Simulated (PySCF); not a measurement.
# C 1s core levels and what the atom is bonded to

Gas-phase molecules, one conformer each, relaxed by PBE0-D3(BJ)/def2-SVP with no frequency check. Core levels by delta-SCF with SCAN, pcX-2 on the ionised atom and pcseg-1 elsewhere, spin-free X2C; energies from the vacuum level.

```csv
structure (SMILES),C bonded to,mean electronegativity of these (Pauling),C 1s (eV)
C[CH2][Ga]([AsH2])[AsH2],1 C + 1 Ga + 2 H,2.19,289.80
CCO,1 C + 1 O + 2 H,2.60,292.27
CC(C)(F)[O][GeH3],2 C + 1 F + 1 O,3.13,294.25
C[C](F)(F)[GeH3],1 C + 2 F + 1 Ge,3.13,?
FC(F)(F)B1NBNBN1,1 B + 3 F,3.50,297.39
COC(O)(F)[O][GeH3],1 F + 3 O,3.57,297.21
```

Question: Fit a straight line to the complete rows and predict the core level of C in C[C](F)(F)[GeH3], bonded to 1 C + 2 F + 1 Ge.

Answer: E = 277.887 + 5.436·χ (5 points, rms 0.38 eV, correlation 0.991). At 3.13 this gives 294.90 eV; the calculation itself gave 294.87 eV, so the fit is off by 0.03.

For scale, for C[C](F)(F)[GeH3]: the job took 21 s on 1 thread of Arm Neoverse V1 (aarch64), shared host, peak memory 0.51 GiB, launched as `OMP_NUM_THREADS=1 python cluster_run.py task.json out`.
